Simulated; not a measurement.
Input (PBE/def2-TZVP):

Input:
```yaml
crystal:
  periodic: [false, false, false]
  atoms:
    - {symbol: Be, position_ang: [-0.00000000, -0.00000000, -1.39842396]}
    - {symbol: Cl, position_ang: [0.00000000, 0.00000000, 0.32904093]}
basis:
  gaussian:
    orbitals: def2-TZVP
hamiltonian:
  xc: {name: PBE}
total_charge: 1
relax: {f_tol: 0.003, max_steps: 100}
```

Output:

```
Functional definition: PBE
integrals: 0.01 GiB planned
397 factors; their error is unknown
mean field: 0.09 GiB planned
mean field evaluation 1: about -12903.0576 eV, gradient 5.2e1 eV
mean field evaluation 2: about -12830.3785 eV, gradient 1.6e2 eV
mean field evaluation 4: about -12909.1432 eV, gradient 1.4e1 eV
mean field evaluation 8: about -12909.7165 eV, gradient 7.5e-2 eV
mean field -12909.71648790 eV, -474.4233304103 hartree, gradient 3.9e-5 eV, S^2 0.000000; 0 other end points of the search recorded, 0 dependent functions left out
the calculation of the forces begins
reference -12909.71652237 eV, -474.4233316770 hartree; 10, 10 occupied and 46, 46 virtual orbitals, 397 factors
relax step   1: F+E_penalty+E_count = -12909.71648790 eV  Δ(F+E_penalty+E_count) = +0.000e0 eV  max|allowed force component| = 1.834e-1 eV/Å  Δτ_max = 0.0000 Å  (24 SCF iters, accepted)
these checks for a lower state are left out or cut short: starts, cluster_reference, orbital_swaps, neighbouring_geometries, increment
integrals: 0.01 GiB planned
397 factors; their error is unknown
mean field: 0.09 GiB planned
mean field evaluation 16: about -12909.7169 eV, gradient 1.2e-1 eV
mean field -12909.71694638 eV, -474.4233472589 hartree, gradient 8.0e-6 eV, S^2 0.000000; 0 other end points of the search recorded, 0 dependent functions left out
the calculation of the forces begins
reference -12909.71698085 eV, -474.4233485256 hartree; 10, 10 occupied and 46, 46 virtual orbitals, 397 factors
relax step   2: F+E_penalty+E_count = -12909.71694638 eV  Δ(F+E_penalty+E_count) = -4.585e-4 eV  max|allowed force component| = 9.861e-2 eV/Å  Δτ_max = 0.0016 Å  (22 SCF iters, accepted)
these checks for a lower state are left out or cut short: starts, cluster_reference, orbital_swaps, neighbouring_geometries, increment
integrals: 0.01 GiB planned
397 factors; their error is unknown
mean field: 0.09 GiB planned
mean field -12909.71713549 eV, -474.4233542087 hartree, gradient 8.1e-6 eV, S^2 0.000000; 0 other end points of the search recorded, 0 dependent functions left out
the calculation of the forces begins
reference -12909.71716996 eV, -474.4233554754 hartree; 10, 10 occupied and 46, 46 virtual orbitals, 397 factors
relax step   3: F+E_penalty+E_count = -12909.71713549 eV  Δ(F+E_penalty+E_count) = -1.891e-4 eV  max|allowed force component| = 1.022e-3 eV/Å  Δτ_max = 0.0019 Å  (25 SCF iters, accepted)
integrals: 0.01 GiB planned
397 factors; their error is unknown
mean field: 0.09 GiB planned
mean field evaluation 32: about -12908.9936 eV, gradient 1.6e1 eV
mean field -12909.71713549 eV, -474.4233542087 hartree, gradient 3.0e-5 eV, S^2 0.000000; 1 other end points of the search recorded, 0 dependent functions left out
the calculation of the forces begins
reference -12909.71716996 eV, -474.4233554754 hartree; 10, 10 occupied and 46, 46 virtual orbitals, 397 factors
Total energy: -12909.71716996 eV, -474.4233554754 hartree
Atom 0 at    -0.000000    -0.000000    -1.401955 Å, force    -0.000000    -0.000000    -0.001022 eV/Å
Atom 1 at     0.000000     0.000000     0.332572 Å, force     0.000000    -0.000000     0.001022 eV/Å
Dipole moment:     0.000000     0.000000    -1.633683 e Å
```
